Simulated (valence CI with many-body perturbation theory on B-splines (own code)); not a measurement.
## Hs75+: electric-dipole lines

Computed by relativistic CI+MBPT: five valence electrons over a frozen Dirac-Fock core [Ar] 3d10, a basis of 11 s, 11 p, 10 d, 8 f, 5 g, 2 h functions for each j, with the one-electron correlation potential Σ1, the two-electron term Σ2, the three-electron term Σ3, Breit, model QED; selected CI, second order for the rest, scaled by the run's own slope (own B-spline code, finite nucleus).

No measured spectrum was set against this ion. As an estimate, large intervals hold to a few tenths of a per cent, small ones and those within an open d or f shell to about a per cent. Among the levels kept, up to 2200 cm⁻¹ of a level comes from second order outside the variational space, and about a tenth of that is noise between levels of different J, which matters for small intervals.

Lines 201 to 250 of 578 in falling wavelength, among levels below 16534 × 10³ cm⁻¹, chosen from the strongest by gf and those to the six lowest levels. Wavelengths and rates use the calculated energies. Electric multipoles are in the length gauge with retardation, E1 and E2 with the static RPA response of the core. Weak lines are less certain than strong ones. Lines between different terms over intervals too small for the method are left out, as are lines whose strength nearly cancels. Where a level lies close to another of its J and parity, the split of strength between their lines is uncertain. The highest levels of a list are the least certain.

Levels are named by their leading jj configuration (3d3/2^4 stands for four electrons in 3d with j = 3/2), which in mixed levels can hold well under half, so a name can repeat and another be missing. Letters in brackets count levels of one name in rising energy.

| λ vac (nm) | Upper | Lower | A (s⁻¹) | log gf | Branch % |
| --- | --- | --- | --- | --- | --- |
| 2.930 | (4s 4p1/2^2 4d5/2^2) J=3/2 | (4s 4p1/2^2 4p3/2 4d5/2) J=5/2 [b] | 4.48e+11 | -0.64 | 11.9 |
| 2.928 | (4s^2 4p1/2 4d5/2 4f5/2) J=7/2 [b] | (4s^2 4p1/2 4d3/2 4d5/2) J=5/2 [b] | 9.24e+11 | -0.02 | 53.3 |
| 2.922 | (4s 4p1/2^2 4d3/2 4d5/2) J=7/2 [a] | (4s 4p1/2^2 4p3/2 4d3/2) J=7/2 | 2.57e+11 | -0.58 | 25.1 |
| 2.920 | (4s^2 4p1/2 4d5/2 4f7/2) J=7/2 [a] | (4s^2 4p1/2 4p3/2 4f7/2) J=7/2 [b] | 2.77e+11 | -0.55 | 11.5 |
| 2.919 | (4s^2 4p1/2 4d3/2 4d5/2) J=7/2 [a] | (4s^2 4p1/2 4p3/2 4d3/2) J=7/2 | 4.32e+11 | -0.35 | 43.2 |
| 2.918 | (4s^2 4p1/2 4p3/2 4d5/2) J=3/2 [a] | (4s^2 4p1/2 4p3/2^2) J=5/2 | 1.23e+11 | -1.20 | 9.5 |
| 2.918 | (4s^2 4p1/2 4d5/2 4f7/2) J=3/2 [a] | (4s^2 4p1/2 4p3/2 4f7/2) J=3/2 | 1.14e+12 | -0.23 | 43.0 |
| 2.917 | (4s^2 4p1/2 4d5/2^2) J=7/2 | (4s^2 4p1/2 4p3/2 4d5/2) J=7/2 [b] | 1.57e+11 | -0.79 | 3.5 |
| 2.909 | (4s^2 4p1/2 4d5/2 4f7/2) J=9/2 [a] | (4s^2 4p1/2 4p3/2 4f7/2) J=9/2 [b] | 9.71e+11 | 0.09 | 44.2 |
| 2.908 | (4s^2 4p1/2 4d5/2 4f5/2) J=1/2 [b] | (4s^2 4p3/2^3) J=3/2 | 5.87e+11 | -0.83 | 25.7 |
| 2.906 | (4s^2 4p1/2 4d5/2^2) J=5/2 | (4s^2 4p1/2 4p3/2 4d5/2) J=3/2 [b] | 1.15e+12 | -0.06 | 30.7 |
| 2.905 | (4s^2 4p1/2 4d5/2 4f7/2) J=13/2 | (4s^2 4p1/2 4p3/2 4f7/2) J=11/2 | 1.59e+12 | 0.45 | 99.9 |
| 2.901 | (4s 4p1/2^2 4d5/2^2) J=3/2 | (4s 4p1/2^2 4p3/2 4d5/2) J=3/2 [b] | 7.56e+11 | -0.42 | 20.2 |
| 2.900 | (4s^2 4p1/2 4d5/2 4f7/2) J=9/2 [a] | (4s^2 4p1/2 4p3/2 4f7/2) J=7/2 [b] | 4.45e+11 | -0.25 | 20.2 |
| 2.899 | (4s^2 4p1/2 4d5/2^2) J=9/2 | (4s^2 4p1/2 4p3/2 4d5/2) J=7/2 [b] | 2.97e+12 | 0.57 | 78.3 |
| 2.898 | (4s^2 4p1/2 4d5/2 4f7/2) J=5/2 [a] | (4s^2 4p1/2 4p3/2 4f7/2) J=5/2 [b] | 1.12e+12 | -0.07 | 41.5 |
| 2.897 | (4s^2 4p1/2 4d5/2 4f7/2) J=9/2 [a] | (4s^2 4p1/2 4p3/2 4f7/2) J=11/2 | 9.39e+10 | -0.93 | 4.3 |
| 2.896 | (4s 4p1/2^2 4d3/2 4d5/2) J=5/2 [b] | (4s 4p1/2^2 4p3/2 4d3/2) J=3/2 [b] | 4.88e+11 | -0.43 | 20.3 |
| 2.896 | (4s^2 4p1/2 4p3/2 4d5/2) J=5/2 [a] | (4s^2 4p1/2 4p3/2^2) J=5/2 | 8.08e+11 | -0.22 | 65.6 |
| 2.895 | (4s^2 4p1/2 4d3/2 4d5/2) J=9/2 | (4s^2 4p1/2 4p3/2 4d3/2) J=7/2 | 3.64e+11 | -0.34 | 82.5 |
| 2.894 | (4s^2 4p1/2 4d5/2^2) J=7/2 | (4s^2 4p1/2 4p3/2 4d5/2) J=5/2 [b] | 3.25e+12 | 0.51 | 71.8 |
| 2.893 | (4s^2 4p1/2 4d5/2 4f7/2) J=7/2 [a] | (4s^2 4p1/2 4p3/2 4f7/2) J=5/2 [a] | 7.95e+11 | -0.10 | 33.1 |
| 2.889 | (4s^2 4p1/2 4d5/2 4f7/2) J=11/2 [a] | (4s^2 4p1/2 4p3/2 4f7/2) J=9/2 [a] | 1.70e+12 | 0.41 | 89.5 |
| 2.887 | (4s^2 4p1/2 4d5/2 4f7/2) J=7/2 [a] | (4s^2 4p1/2 4p3/2 4f7/2) J=7/2 [a] | 7.76e+11 | -0.11 | 32.3 |
| 2.885 | (4s^2 4p1/2 4d5/2 4f5/2) J=5/2 [b] | (4s^2 4p1/2 4d3/2 4d5/2) J=3/2 [b] | 8.58e+11 | -0.19 | 26.3 |
| 2.885 | (4s^2 4p1/2 4d5/2 4f5/2) J=9/2 [b] | (4s^2 4p1/2 4d3/2 4d5/2) J=7/2 [b] | 2.12e+12 | 0.42 | 69.9 |
| 2.884 | (4s 4p1/2^2 4d3/2 4d5/2) J=3/2 [b] | (4s 4p1/2^2 4p3/2 4d3/2) J=3/2 [b] | 4.01e+11 | -0.70 | 21.3 |
| 2.884 | (4s^2 4p1/2 4p3/2 4f5/2) J=5/2 [b] | (4s^2 4p1/2 4p3/2 4d3/2) J=5/2 [b] | 4.06e+11 | -0.52 | 2.3 |
| 2.883 | (4s 4p1/2^2 4d3/2 4d5/2) J=9/2 | (4s 4p1/2^2 4p3/2 4d3/2) J=7/2 | 2.38e+11 | -0.53 | 55.0 |
| 2.883 | (4s^2 4p1/2 4d5/2 4f5/2) J=11/2 | (4s^2 4p1/2 4p3/2 4f5/2) J=9/2 | 2.71e+12 | 0.61 | 88.7 |
| 2.881 | (4s 4p1/2^2 4d3/2 4d5/2) J=1/2 | (4s 4p1/2^2 4p3/2 4d3/2) J=1/2 [b] | 9.92e+11 | -0.61 | 46.5 |
| 2.878 | (4s 4p1/2^2 4d5/2^2) J=3/2 | (4s 4p1/2^2 4p3/2 4d5/2) J=1/2 | 9.66e+11 | -0.32 | 25.8 |
| 2.877 | (4s 4p1/2^2 4p3/2 4f5/2) J=3/2 [a] | (4s 4p1/2^2 4p3/2 4d3/2) J=1/2 [b] | 2.36e+11 | -0.93 | 9.1 |
| 2.876 | (4s^2 4p1/2 4d5/2^2) J=5/2 | (4s^2 4p1/2 4p3/2 4d5/2) J=7/2 [b] | 4.54e+11 | -0.47 | 12.1 |
| 2.873 | (4s 4p1/2^2 4d5/2^2) J=9/2 | (4s 4p1/2^2 4p3/2 4d5/2) J=7/2 [a] | 1.85e+12 | 0.36 | 49.8 |
| 2.870 | (4s^2 4p1/2 4d5/2 4f7/2) J=7/2 [a] | (4s^2 4p1/2 4p3/2 4f7/2) J=9/2 [a] | 1.21e+11 | -0.92 | 5.0 |
| 2.867 | (4s^2 4p1/2 4d5/2 4f7/2) J=9/2 [a] | (4s^2 4p1/2 4p3/2 4f7/2) J=7/2 [a] | 3.20e+11 | -0.40 | 14.6 |
| 2.865 | (4s^2 4p1/2 4d5/2^2) J=3/2 | (4s^2 4p1/2 4p3/2 4d5/2) J=5/2 [b] | 2.98e+11 | -0.83 | 7.2 |
| 2.862 | (4s^2 4p3/2^2 4d5/2) J=1/2 | (4s^2 4p1/2 4p3/2 4f5/2) J=1/2 | 5.86e+11 | -0.84 | 32.2 |
| 2.860 | (4s^2 4p1/2 4d5/2 4f7/2) J=5/2 [b] | (4s^2 4p1/2 4p3/2 4f7/2) J=3/2 | 2.35e+11 | -0.76 | 7.8 |
| 2.857 | (4s 4p1/2^2 4d3/2 4d5/2) J=7/2 [a] | (4s 4p1/2^2 4p3/2 4d3/2) J=5/2 [a] | 5.36e+11 | -0.28 | 52.5 |
| 2.857 | (4s^2 4p1/2 4d3/2 4d5/2) J=7/2 [a] | (4s^2 4p1/2 4p3/2 4d3/2) J=5/2 [a] | 4.89e+11 | -0.32 | 48.9 |
| 2.856 | (4s^2 4p3/2^2 4d5/2) J=1/2 | (4s^2 4p1/2 4d3/2 4d5/2) J=3/2 [b] | 7.89e+11 | -0.71 | 43.4 |
| 2.856 | (4s^2 4p3/2^2 4d5/2) J=7/2 | (4s^2 4p1/2 4d3/2 4d5/2) J=5/2 [b] | 9.63e+11 | -0.03 | 54.1 |
| 2.854 | (4s^2 4p1/2 4p3/2 4d5/2) J=3/2 [a] | (4s^2 4p1/2 4p3/2^2) J=3/2 | 1.12e+12 | -0.26 | 86.4 |
| 2.854 | (4s^2 4p1/2 4d5/2 4f5/2) J=3/2 [b] | (4s^2 4p1/2 4p3/2 4f5/2) J=1/2 | 5.11e+11 | -0.60 | 16.3 |
| 2.853 | (4s^2 4p1/2 4p3/2 4f5/2) J=3/2 [b] | (4s^2 4p1/2 4p3/2 4d3/2) J=3/2 [b] | 7.55e+11 | -0.43 | 9.4 |
| 2.850 | (4s^2 4p1/2 4d5/2 4f7/2) J=9/2 [a] | (4s^2 4p1/2 4p3/2 4f7/2) J=9/2 [a] | 1.04e+11 | -0.90 | 4.7 |
| 2.850 | (4s 4p1/2^2 4d5/2^2) J=1/2 | (4s 4p1/2^2 4p3/2 4d5/2) J=3/2 [b] | 2.06e+12 | -0.30 | 55.6 |
| 2.849 | (4s 4p1/2^2 4p3/2 4d5/2) J=5/2 [a] | (4s 4p1/2^2 4p3/2^2) J=5/2 | 1.21e+12 | -0.05 | 32.6 |

Run time: the calculation behind this took 9.1 min (wall time) on one thread of Arm Neoverse N1. The host was shared, so the time is rough.
